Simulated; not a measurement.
Reactions of CH2ClFOSi, SMILES `F[Si]1(Cl)CO1`.

Calculated with an electronic-structure code (gas phase, PBE0-D4/def2-TZVP geometries, no zero-point term in ΔE). CCSD(T)/CBS is the MP2 limit (def2-TZVPP, def2-QZVPP) plus CCSD(T) − MP2 in def2-TZVPP, frozen cores. This one scheme is used for every species. DFT in def2-TZVPP. B3LYP here is the variant with VWN-RPA as its local correlation; programs differ in this. One conformer a species, not always the lowest.

| reaction | HF/CBS(def2) (eV) | B3LYP-D4 (eV) | CCSD/CBS(def2) (eV) | CCSD(T)/CBS(def2) (eV) |
| --- | --- | --- | --- | --- |
| `F[Si]1(Cl)CO1` + CH₃OH → `CO[Si]1(F)CO1` + HCl | -0.24 | -0.17 | -0.17 | -0.15 |
| `F[Si]1(Cl)CO1` + NH₃ → `N[Si]1(F)CO1` + HCl | 0.13 | 0.19 | 0.17 | 0.19 |
| `F[Si]1(Cl)CO1` → `F[Si@H]1O[C@@H]1Cl` | 1.64 | 1.51 | 1.58 | 1.56 |
| `F[Si]1(Cl)CO1` + H₂O → `O[Si]1(Cl)CO1` + H–F | 0.37 | 0.32 | 0.31 | 0.30 |
| `F[Si]1(Cl)CO1` + H₂ → `Cl[SiH]1CO1` + H–F | 1.21 | 1.22 | 1.16 | 1.17 |

Largest T1 diagnostic: 0.013, for `F[Si@H]1O[C@@H]1Cl`.

Wall-clock times of runs on species here: PBE0-D4/def2-TZVP vibrational analysis (11 runs), 0.15 s to 2.3 min each. They ran on 2 threads of various AMD EPYC, Arm Neoverse and Intel Xeon processors (where recorded). Some shared hosts; development build.
